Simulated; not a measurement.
Results of a calculation; reference values are marked as such.
All-electron atom: Lr in [Rn] 5f14 7s2 7p1.

Code: a radial shooting solver on a logarithmic mesh with Libxc functionals. Model: Dirac Kohn-Sham, PBE, spin-unpolarised, spherical densities, finite nucleus; open shells are shared between the two j in proportion to 2j + 1; Fermi nuclear charge, rms radius 5.95 fm (estimated from 0.836 A^(1/3) + 0.57 fm).

Energy parts (hartree):
total: -37726.4660
kinetic: 49650.4985
electron-nucleus: -100604.6072
Hartree: 13821.9612
exchange-correlation: -594.3185

Orbitals (lengths in bohr, moments of r in powers of bohr; r(max) is where P^2 peaks):
orbital      occ.  eigenvalue (hartree)    r(max)       <r^4>  small-component weight
1s1/2           2             -5631.963  0.006496   1.047e-07                1.67e-01
2s1/2           2             -1100.294   0.04045  0.00001332                4.03e-02
2p1/2           2             -1067.311   0.02771   7.271e-06                4.06e-02
2p3/2           4             -816.3110   0.03820  0.00001720                3.25e-02
3s1/2           2             -287.3817    0.1151   0.0004737                1.40e-02
3p1/2           2             -271.7834    0.1056   0.0003909                1.41e-02
3p3/2           4             -212.2717    0.1261   0.0007288                1.16e-02
3d3/2           4             -187.7791   0.09607   0.0004474                1.15e-02
3d5/2           6             -176.6248    0.1013   0.0005293                1.10e-02
4s1/2           2             -77.85584    0.2550    0.009119                5.32e-03
4p1/2           2             -70.48100    0.2498    0.008986                5.23e-03
4p3/2           4             -54.11325    0.2882     0.01552                4.30e-03
4d3/2           4             -42.51717    0.2746     0.01527                4.08e-03
4d5/2           6             -39.66513    0.2850     0.01757                3.87e-03
4f5/2           6             -24.38626    0.2364     0.01575                3.53e-03
4f7/2           8             -23.58018    0.2409     0.01682                3.44e-03
5s1/2           2             -18.25912    0.5157      0.1443                1.89e-03
5p1/2           2             -15.14433    0.5244      0.1641                1.78e-03
5p3/2           4             -10.79862    0.5998      0.2880                1.42e-03
5d3/2           4              -6.24863    0.6308      0.4301                1.19e-03
5d5/2           6              -5.61267    0.6540      0.5060                1.11e-03
6s1/2           2              -2.66870     1.074       3.455                4.62e-04
6p1/2           2              -1.71772     1.157       5.459                3.74e-04
6p3/2           4              -1.03948     1.379       12.41                2.49e-04
5f5/2           6              -0.56811    0.7559       2.850                6.38e-04
5f7/2           8              -0.47060    0.7724       3.451                6.03e-04
7s1/2           2              -0.23869     2.842       251.3                5.17e-05
6d3/2           0              -0.12544     1.943       173.4                8.23e-05
7p1/2    0.333333              -0.10023     3.617       847.7                2.77e-05
6d5/2           0              -0.09662     2.105       270.6                6.66e-05
7p3/2    0.666667              -0.06079     4.493        2120                1.76e-05

The highest occupied level is 7p3/2 at -1.654 eV. The configuration is held as typed, so some empty levels lie below it. The electron density at the nucleus is 1.574e+07 e/bohr^3. The density falls to 0.001 e/bohr^3 at r = 5.25 bohr.

Timing: the run behind this needed 0.32 s of wall time on one thread (processor not recorded).
